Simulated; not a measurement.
Correlation energies from several functionals, in hartree. Species: Rf2+ [Rn] 5f14 7s2; Te4+ [Kr] 4d10 5s2; Mc [Rn] 5f14 6d10 7s2 7p3; Lu3+ [Xe] 4f14. Method: non-relativistic Kohn-Sham, r2SCAN, spin-polarised, spherical densities, point nucleus; meta-GGA in the generalised Kohn-Sham scheme; computed with a radial shooting solver on a logarithmic mesh with Libxc functionals. Every spin shell is full or empty, so the densities are truly spherical. Functionals are evaluated on that one density, not self-consistently.

functional     Rf2+     Te4+       Mc     Lu3+
PW92        -11.119  -4.7785  -12.517  -7.1132
PZ          -11.134  -4.7777  -12.534  -7.1169
Wigner      -5.5503  -2.5932  -6.1781  -3.7005
PBE         -6.6952  -2.6464  -7.6202  -4.1317
PBEsol      -7.4496  -2.9930  -8.4614  -4.6338
LYP         -5.7068  -2.5128  -6.3898  -3.7133
P86         -7.4956  -3.0016  -8.5179  -4.6478
AM05        -10.537  -4.4561  -11.885  -6.6873
OP (B88)    -5.6227  -2.4457  -6.3050  -3.6448
TPSS        -6.6928  -2.6492  -7.6123  -4.1313
revTPSS     -6.7401  -2.6779  -7.6651  -4.1660
Tao-Mo      -6.5774  -2.5607  -7.4865  -4.0351

Cost: 4 timed runs behind this took 0.22 to 0.37 s of wall time each, on one thread (processor not recorded).
